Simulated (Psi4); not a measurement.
Here is a job for Psi4.
```
memory 2 GB

molecule mol {
0 1
  Se   -0.003007    0.004701    0.442483
  Cl    1.061722   -1.326566   -0.820968
  Cl    1.812304    1.458836    0.396540
  Cl   -1.050276    1.308670   -0.863321
  Cl   -1.817736   -1.450343    0.402783
}

set basis aug-cc-pvdz
set reference rks
set scf_type pk
set puream true
set d_convergence 1e-8
set dft_radial_points 99
set dft_spherical_points 590

energy('pbe')
print_variables()
```

### Question
What is the computed number of basis functions (PBE/aug-cc-pVDZ run with Psi4)?

### Answer
144

### Question
What dipole moment does PBE/aug-cc-pVDZ give?

### Answer
0.20 D

### Question
Estimate the nuclear repulsion energy that PBE/aug-cc-pVDZ returns for this input.

### Answer
824.7793 Eh

### Question
Predict the total energy from PBE/aug-cc-pVDZ.

### Answer
-4241.2482 Eh
